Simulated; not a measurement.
Correlation energies from several functionals, in hartree. Species: Pb3+ [Xe] 4f14 5d10 6s1; In2+ [Kr] 4d10 5s1; Ir31+ [Kr] 4d10. Method: non-relativistic Kohn-Sham, exchange-only PBE, spin-polarised, spherical densities, point nucleus; computed with a radial shooting solver on a logarithmic mesh with Libxc functionals. Every spin shell is full or empty, so the densities are truly spherical. Functionals are evaluated on that one density, not self-consistently.

| functional | Pb3+ | In2+ | Ir31+ |
|---|---|---|---|
| PW92 | -8.4074 | -4.5645 | -5.4650 |
| PZ | -8.4142 | -4.5620 | -5.4771 |
| Wigner | -4.2854 | -2.5103 | -2.5471 |
| Chachiyo | -8.3178 | -4.5047 | -5.4213 |
| PBE | -4.9478 | -2.5386 | -2.8603 |
| PBEsol | -5.5323 | -2.8712 | -3.2374 |
| LYP | -4.3564 | -2.4145 | -2.5916 |
| P86 | -5.5519 | -2.8722 | -3.3931 |
| PW91 | -5.3096 | -2.7445 | -3.1543 |
| AM05 | -7.9306 | -4.2533 | -5.1235 |
| TPSS | -4.9442 | -2.5392 | -2.8629 |
| revTPSS | -4.9823 | -2.5679 | -2.8815 |
| SCAN | -4.9658 | -2.5294 | -2.8298 |
| r2SCAN | -4.9800 | -2.5432 | -2.8401 |
| Tao-Mo | -4.8397 | -2.4526 | -2.7805 |

Time and hardware: 3 timed runs behind this needed 0.28 to 0.33 s of wall time each, on one thread (processor not recorded).
